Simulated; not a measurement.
Calculated with an electronic-structure code (gas phase, PBE0-D4/def2-TZVP geometries, no zero-point term in ΔE). CCSD(T)/CBS adds triple-zeta CCSD(T) − MP2 to the extrapolated MP2 energy (def2 sets, frozen cores). This one scheme is used for every species. Functionals use def2-TZVPP. B3LYP here is the variant with VWN-RPA as its local correlation; programs differ in this. HSE06 is defined as in plane-wave codes. For Se outer-core shells are correlated without core-valence functions, which leaves a few kJ/mol of doubt a bond. Scalar relativity is left out up to krypton. One conformer a species, not always the lowest.

`O=C(O)[SeH]` + `OPO` → `OP(O)[SeH]` + `O=CO`  (ligand exchange at the Se–C bond)

`O=C(O)[SeH]`:

Z-matrix (Å, degrees):
```
C
O 1 1.339
Se 1 1.921 2 108.4
O 1 1.192 2 125.1 3 180.0
H 2 0.969 1 106.8 3 -180.0
H 3 1.466 1 91.4 2 -180.0
```

`OPO`:

```xyz
6

O     1.233   -0.226    0.106
P    -0.046    0.707   -0.350
O    -1.285    0.145    0.550
H     1.782    0.241    0.741
H    -0.266   -0.060   -1.534
H    -1.419   -0.807    0.487
```

`OP(O)[SeH]`:

```xyz
7

O     0.498   -1.259    0.613
P     0.753    0.315    0.281
O    -0.527    0.789    1.166
Se   -0.017    0.466   -1.888
H     1.053   -1.820    0.062
H    -0.485    1.735    1.339
H    -1.276   -0.226   -1.572
```

`O=CO`:

Cartesian coordinates in Å:
```
O -0.160 0.436 1.252
C -0.376 0.138 0.116
O 0.523 -0.371 -0.729
H -1.346 0.242 -0.391
H 1.360 -0.446 -0.248
```

| level | ΔE (eV) |
| --- | --- |
| revPBE-D4 | -0.56 |
| B3LYP-D4 | -0.56 |
| HSE06-D4 | -0.57 |
| CAM-B3LYP-D4 | -0.51 |
| ωB97X-V | -0.49 |
| ωB97M-V | -0.54 |
| RPA@PBE/def2-TZVPP | -0.43 |
| HF/def2-SVP | -0.47 |

(1) What does CCSD(T)/CBS give? (An estimate is asked.)

Largest T1 diagnostic among the species: 0.016.

## Answers

(1) Computed: -0.56 eV. The listed levels differ from it by 0.00, 0.00, -0.01, 0.05, 0.07, 0.02, 0.13, 0.09 eV.

The D4 term adds −0.03 eV with B3LYP and −0.02 eV with PBE0; it sums over pairs of atoms, weighted by their polarisabilities, and B3LYP, whose exchange is more repulsive, gets the larger term. Leaving LDA and LC-ωPBE aside and taking each functional with its dispersion term where it has one, the values, not all of them listed here, spread over 0.08 eV, from r2SCAN0-D4 to ωB97X-V. At CCSD(T), def2-SVP lies +0.12 eV from the extrapolated value and def2-TZVPP +0.07 eV.

CCSD(T)/CBS has its own doubt, a few kJ/mol and more with outer-core shells, so smaller differences from it don't rank the levels.

Wall-clock times of runs on species here (5 to 7 atoms): revPBE-D4/def2-TZVPP single point (4 runs), 0.95 to 1.8 s each; PBE0-D4/def2-TZVPP single point (4 runs), 1.1 to 2.8 s each; CAM-B3LYP-D4/def2-TZVPP single point (4 runs), 1.4 to 3.1 s each; B97M-V/def2-TZVPP single point (4 runs), 3.2 to 6.5 s each; wB97M-V/def2-TZVPP single point (4 runs), 4 to 9 s each; PBE0-D4/def2-TZVP vibrational analysis (4 runs), 31 to 93 s each. They ran on 2 threads of various AMD EPYC and Intel Xeon processors. The hosts were shared with other jobs. The program was a development build.
